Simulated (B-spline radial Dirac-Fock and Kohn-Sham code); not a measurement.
# What relativity does to the binding energies of Db⁺

System: Db⁺, [Rn] 5f14 6d2 7s2 (predicted ground configuration).

Both columns are ΔSCF binding energies of the configuration average from a radial finite-basis atomic code: non-relativistic Hartree-Fock with a point nucleus, and Dirac-Fock with a finite nucleus and the Coulomb interaction alone, averaged over the two j levels with weights 2j+1.

```csv
shell,Hartree-Fock (eV),Dirac-Fock (eV),shift (eV),shift (%)
1s,132889.2,161926.2,+29036.98,+21.85
2s,23838.8,32079.4,+8240.62,+34.57
2p,23138.1,26020.5,+2882.46,+12.46
3s,6344.3,8511.0,+2166.75,+34.15
3p,5992.6,6833.3,+840.68,+14.03
3d,5342.1,5311.6,-30.50,-0.57
4s,1757.5,2381.7,+624.13,+35.51
4p,1586.3,1822.1,+235.85,+14.87
4d,1267.2,1255.8,-11.48,-0.91
4f,819.2,752.5,-66.73,-8.15
5s,423.4,591.8,+168.37,+39.76
5p,349.9,406.4,+56.48,+16.14
5d,217.8,208.7,-9.14,-4.19
5f,53.82,37.53,-16.28,-30.26
6s,72.64,103.9,+31.29,+43.07
6p,48.38,54.83,+6.45,+13.32
6d,17.68,14.08,-3.60,-20.35
7s,11.85,15.01,+3.16,+26.65
```

Relativity binds 1s, 2s, 2p, 3s, 3p, 4s, 4p, 5s, 5p, 6s, 6p, 7s more strongly, among those listed most of all 6s in relative terms, and 3d, 4d, 4f, 5d, 5f, 6d more weakly, because the contracted s and p shells screen the nucleus better.

Values without a named source are computed, but for edge energies of neutral atoms, which are taken from tables.
